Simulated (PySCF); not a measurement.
C5H9F3Ge: core ionisation energies

Compound: C₅H₉F₃Ge.
Atom-mapped SMILES: `[CH3:1][C:2]1([C:3]([F:4])([F:5])[F:6])[CH2:7][GeH2:8][CH2:9]1`

Computed, not measured: PySCF, delta-SCF UKS SCAN, pcX-2 on the ionised atom, pcseg-1 elsewhere, spin-free X2C. These are vertical core ionisation energies against the vacuum level, from separate self-consistent calculations with and without the core hole.

Q: List the computed XPS lines with their assignment.

A: 
```tsv
atom(s)	environment	level	binding energy (eV)	above the level's lowest (eV)	count
C1	methyl carbon	C 1s	290.82	+0.63	1
C2	four-membered-ring carbon	C 1s	291.42	+1.23	1
C3	CF3 carbon	C 1s	297.74	+7.55	1
F4/F5/F6	fluorine of a CF3 group	F 1s	693.66	0.00	3
C7/C9	sp3 carbon bound to germanium	C 1s	290.19	0.00	2
```

The listed C 1s values span 7.55 eV, from C7/C9 (bonded to C, 2 H and Ge) to C3 (bonded to 3 F and C). Summing the Pauling electronegativity differences to the bonded atoms, each weighted by its formal bond order, gives -1.24 for the lowest site and +4.29 for the highest; no listed site has a larger sum than the highest.

Q: Which effective nuclear charge Zeff reproduces each element's mean 1s value in the hydrogen-like formula E = 13.606 eV × Zeff²?

A: C (Z = 6): mean 292.1 eV, Zeff = 4.63, Z − Zeff = 1.37; F (Z = 9): mean 693.7 eV, Zeff = 7.14, Z − Zeff = 1.86. Means run over the listed sites, weighted by atom count.

Topologically equivalent atoms share the value of their first member; where this conformer doesn't relate them by symmetry, their own values could differ. No level of germanium is listed. Geometry: PBE0-D3(BJ)/def2-SVP, one conformer, isolated molecule.

The values belong to the conformer `[CH3:1][C:2]1([C:3]([F:4])([F:5])[F:6])[CH2:7][GeH2:8][CH2:9]1`: C1–C2–C3–F4 -60°.

Time and hardware: the PySCF run behind this (18 atoms in its input) took 2 min of wall time on one thread of Arm Neoverse V1, with a peak memory of 0.82 GiB. The host was shared with other jobs.
